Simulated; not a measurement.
Born–Oppenheimer molecular dynamics of BClFH2N (6 atoms, charge 0, multiplicity 1). It starts from a relaxed structure.

Method: RKS PBE-D4/6-31G* in the program.

| Property | Result |
| --- | --- |
| ensemble | NVT, Langevin thermostat |
| time step | 1 fs |
| steps asked | 150 |
| set temperature | 300 K |
| friction | 0.05 /fs |
| masses | H 2.014 u |
| seed | 906 |

Frames 1 fs apart, positions in Å, forces in eV/Å.

Velocities at 130 fs (Å/ps):

```
B -5.12 -4.04 -5.66
N -2.88 7.27 2.15
H -11.70 8.92 -3.84
H 1.75 -2.49 15.86
Cl -1.46 1.90 -2.97
F 9.16 -1.58 -0.09
```

```xyz
6
Properties=species:S:1:pos:R:3:forces:R:3 time_fs=130 energy_less_start_eV=0.175 T=326
B 0.052 0.210 -0.018 -0.32 -0.04 0.80
N 0.237 0.462 1.396 -2.90 -0.26 -1.59
H -0.572 0.390 2.045 0.53 0.04 -0.60
H 1.085 0.285 1.855 1.74 -0.10 0.63
Cl 1.532 0.231 -1.037 -0.38 -0.08 0.03
F -1.173 -0.026 -0.595 1.33 0.43 0.73
6
Properties=species:S:1:pos:R:3:forces:R:3 time_fs=131 energy_less_start_eV=0.151 T=319
B 0.047 0.205 -0.022 0.22 0.12 1.20
N 0.233 0.468 1.398 -2.10 -0.43 -1.49
H -0.577 0.401 2.040 0.42 0.02 -0.49
H 1.090 0.284 1.873 0.99 0.04 0.20
Cl 1.531 0.233 -1.040 -0.40 -0.09 0.05
F -1.163 -0.028 -0.595 0.87 0.34 0.53
6
Properties=species:S:1:pos:R:3:forces:R:3 time_fs=132 energy_less_start_eV=0.142 T=288
B 0.040 0.201 -0.024 0.79 0.27 1.48
N 0.229 0.472 1.400 -0.96 -0.59 -1.43
H -0.573 0.411 2.034 0.04 -0.01 -0.18
H 1.100 0.285 1.890 0.17 0.20 -0.29
Cl 1.530 0.235 -1.042 -0.43 -0.11 0.09
F -1.154 -0.030 -0.596 0.40 0.25 0.34
6
Properties=species:S:1:pos:R:3:forces:R:3 time_fs=133 energy_less_start_eV=0.161 T=233
B 0.035 0.196 -0.024 1.30 0.41 1.71
N 0.225 0.476 1.402 0.09 -0.72 -1.45
H -0.567 0.420 2.029 -0.39 -0.05 0.16
H 1.110 0.287 1.904 -0.48 0.33 -0.69
Cl 1.529 0.237 -1.044 -0.46 -0.12 0.13
F -1.145 -0.033 -0.596 -0.07 0.15 0.14
6
Properties=species:S:1:pos:R:3:forces:R:3 time_fs=134 energy_less_start_eV=0.190 T=156
B 0.034 0.190 -0.024 1.63 0.54 1.86
N 0.221 0.478 1.402 0.93 -0.82 -1.44
H -0.563 0.428 2.025 -0.72 -0.08 0.42
H 1.118 0.286 1.914 -0.97 0.42 -0.97
Cl 1.528 0.238 -1.045 -0.45 -0.13 0.14
F -1.136 -0.035 -0.597 -0.42 0.07 -0.01
6
Properties=species:S:1:pos:R:3:forces:R:3 time_fs=135 energy_less_start_eV=0.207 T=132
B 0.035 0.184 -0.022 1.78 0.62 1.82
N 0.218 0.479 1.401 1.31 -0.90 -1.14
H -0.566 0.433 2.024 -0.69 -0.08 0.41
H 1.126 0.281 1.919 -1.35 0.51 -1.17
Cl 1.528 0.238 -1.047 -0.42 -0.15 0.16
F -1.129 -0.035 -0.598 -0.63 0.01 -0.09
6
Properties=species:S:1:pos:R:3:forces:R:3 time_fs=136 energy_less_start_eV=0.205 T=142
B 0.038 0.178 -0.016 1.80 0.65 1.58
N 0.218 0.479 1.397 1.17 -0.96 -0.53
H -0.576 0.436 2.026 -0.28 -0.07 0.11
H 1.132 0.278 1.919 -1.58 0.56 -1.26
Cl 1.528 0.238 -1.048 -0.40 -0.17 0.19
F -1.123 -0.035 -0.600 -0.70 -0.02 -0.09
6
Properties=species:S:1:pos:R:3:forces:R:3 time_fs=137 energy_less_start_eV=0.187 T=195
B 0.041 0.174 -0.008 1.66 0.62 1.13
N 0.218 0.478 1.394 0.72 -0.94 0.12
H -0.588 0.435 2.031 0.19 -0.04 -0.25
H 1.130 0.277 1.917 -1.56 0.56 -1.23
Cl 1.527 0.238 -1.048 -0.38 -0.18 0.23
F -1.117 -0.035 -0.604 -0.64 -0.01 0.00
6
Properties=species:S:1:pos:R:3:forces:R:3 time_fs=138 energy_less_start_eV=0.153 T=245
B 0.045 0.173 0.004 1.41 0.52 0.50
N 0.218 0.476 1.392 0.08 -0.83 0.53
H -0.600 0.432 2.029 0.52 -0.01 -0.47
H 1.119 0.282 1.912 -1.21 0.48 -1.01
Cl 1.527 0.237 -1.048 -0.37 -0.18 0.28
F -1.113 -0.036 -0.608 -0.43 0.02 0.18
6
Properties=species:S:1:pos:R:3:forces:R:3 time_fs=139 energy_less_start_eV=0.121 T=307
B 0.051 0.173 0.015 1.03 0.38 -0.26
N 0.220 0.473 1.390 -0.73 -0.64 0.67
H -0.608 0.429 2.024 0.71 0.01 -0.57
H 1.103 0.290 1.900 -0.54 0.35 -0.59
Cl 1.527 0.236 -1.048 -0.35 -0.17 0.33
F -1.109 -0.037 -0.614 -0.12 0.08 0.43
6
Properties=species:S:1:pos:R:3:forces:R:3 time_fs=140 energy_less_start_eV=0.119 T=236
B 0.058 0.176 0.027 0.64 0.23 -1.03
N 0.221 0.470 1.389 -1.69 -0.40 0.64
H -0.615 0.428 2.020 0.85 0.02 -0.63
H 1.085 0.298 1.885 0.36 0.18 -0.02
Cl 1.527 0.236 -1.049 -0.33 -0.17 0.39
F -1.106 -0.038 -0.618 0.17 0.14 0.66
6
Properties=species:S:1:pos:R:3:forces:R:3 time_fs=141 energy_less_start_eV=0.139 T=155
B 0.062 0.179 0.036 0.35 0.09 -1.68
N 0.219 0.470 1.388 -2.35 -0.21 0.59
H -0.619 0.429 2.015 0.88 0.02 -0.61
H 1.073 0.308 1.869 1.07 0.07 0.44
Cl 1.528 0.236 -1.049 -0.33 -0.15 0.44
F -1.102 -0.038 -0.622 0.37 0.19 0.82
```

Of the whole run (150 fs, mean temperature of the second half 225 K): The mean temperature of the second half is 25 % below the set value. A run of 0.15 ps of so small a system gives no equilibrium averages.

Run time: 3.7 min on 1 thread of Arm Neoverse V1 (shared host), peak memory 0.11 GiB.
